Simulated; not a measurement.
Reactions of ClF2GeH (`[F][GeH]([F])[Cl]`).

Isolated molecules relaxed with PBE0-D4/def2-TZVP; ΔE leaves out vibrations. CBS: MP2 limit from def2 TZ/QZ plus the TZ coupled-cluster correction, frozen cores. This one scheme is used for every species. Double bonds are as drawn, so ΔE can hold a change between cis and trans. DFT in def2-TZVPP. def2 core potentials past Kr. For Br, Ge, I, In outer-core shells are correlated without core-valence functions, which leaves a few kJ/mol of doubt a bond. Scalar relativity is left out up to krypton. Each species was taken in one conformer, which may not be the lowest.

```tsv
reaction	CCSD(T)/CBS(def2) (kcal/mol)
`[F][GeH]([F])[Cl]` + `Fc1ccc[nH]1` → `[F][Ge]([F])([F])[Cl]` + pyrrole	?
`[F][GeH]([F])[Cl]` + `BC` → `[CH3][GeH]([F])[Cl]` + `BF`	-19.9
`[F][GeH]([F])[Cl]` + `C[O][In]([Cl])[Br]` → `C[O][GeH]([F])[F]` + `[Cl][In]([Cl])[Br]`	-15.2
`[F][GeH]([F])[Cl]` + `CN[CH2][GeH3]` → `C[NH][GeH]([F])[Cl]` + `F[CH2][GeH3]`	18.0
`[F][GeH]([F])[Cl]` + `C/N=C(/O)C#N` → `N#[C][GeH]([F])[Cl]` + `C/N=C(/O)F`	19.8
`[F][GeH]([F])[Cl]` + `C[O][GeH2][C]#N` → `N#[C][Ge]([F])([F])[Cl]` + `C[O][GeH3]`	?
`[F][GeH]([F])[Cl]` + HI → `[F][GeH]([Cl])[I]` + H–F	-4.6
```

(1) Fill in the missing values. (Best estimate.)

Largest T1 diagnostic: 0.014, for `C/N=C(/O)C#N`.

## Answers

(1) The program gave: `[F][GeH]([F])[Cl]` + `Fc1ccc[nH]1` → `[F][Ge]([F])([F])[Cl]` + pyrrole: -34.3 kcal/mol; `[F][GeH]([F])[Cl]` + `C[O][GeH2][C]#N` → `N#[C][Ge]([F])([F])[Cl]` + `C[O][GeH3]`: +7.5 kcal/mol.

Wall times of runs on species here (2 to 13 atoms): PBE0-D4/def2-TZVPP single point (22 runs), 0.15 to 8 s each on 2 to 4 threads; PBE0-D4/def2-TZVP vibrational analysis (20 runs), 1.2 s to 3.4 min each on 2 to 4 threads, plus one NVIDIA H100 GPU for 2 of the runs. They ran on various AMD EPYC, Arm Neoverse and Intel Xeon processors (where recorded). Some hosts and some GPUs were shared, so the times are rough. The program was a development build.
